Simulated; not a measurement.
Gas-phase electronic energies from the program, PBE0-D4/def2-TZVP geometries. CCSD(T)/CBS adds triple-zeta CCSD(T) − MP2 to the extrapolated MP2 energy (def2 sets, frozen cores). Each species was taken in one conformer, which may not be the lowest. Close contacts that the SMILES don't draw, and that count in the energies: Cl···Al 2.56 Å in `[AlH2][SiH]([SiH3])CCl`; S···Al 2.52 Å in `[AlH2][SiH2]CS[SiH3]`.

Consider the redistribution: `[AlH2][SiH]([SiH3])CCl` + `N[SiH2]CS[SiH3]` → `N[SiH]([SiH3])CCl` + `[AlH2][SiH2]CS[SiH3]`.

| species | MP2/CBS(def2) energy (Eh) |
| --- | --- |
| `[AlH2][SiH]([SiH3])CCl` | -1322.68675 |
| `N[SiH2]CS[SiH3]` | -1074.04829 |
| `N[SiH]([SiH3])CCl` | -1135.42705 |
| `[AlH2][SiH2]CS[SiH3]` | -1261.31056 |

Q: Work out ΔE.

A: ΔE = (-1135.42705) + (-1261.31056) − (-1322.68675) − (-1074.04829) = -0.00257 Eh = -1.6 kcal/mol. CCSD(T)/CBS gives -1.5 kcal/mol.

Largest T1 diagnostic among the species: 0.012.

The D4 term adds −1.7 kcal/mol with B3LYP and −0.9 kcal/mol with PBE0; it sums over pairs of atoms, weighted by their polarisabilities, and B3LYP, whose exchange is more repulsive, gets the larger term. In def2-TZVPP, CCSD(T) changes the Hartree–Fock value by −1.9 kcal/mol (the triples alone add −0.2 kcal/mol) and MP2 changes it by −2.0 kcal/mol.

B3LYP here is the variant with VWN-RPA as its local correlation; programs differ in this.

Wall-clock times of runs on species here (13 to 14 atoms): PBE0-D4/def2-TZVPP single point (4 runs), 1.6 to 7.5 s each on 2 to 4 threads, plus one NVIDIA H100 GPU for one of the runs; CCSD(T)/def2-TZVPP single point (4 runs), 3.8 s to 20 min each on 2 to 4 threads, plus one NVIDIA H100 GPU for one of the runs. They ran on various AMD EPYC and Arm Neoverse processors. The hosts and some GPUs were shared, and the program was a development build.
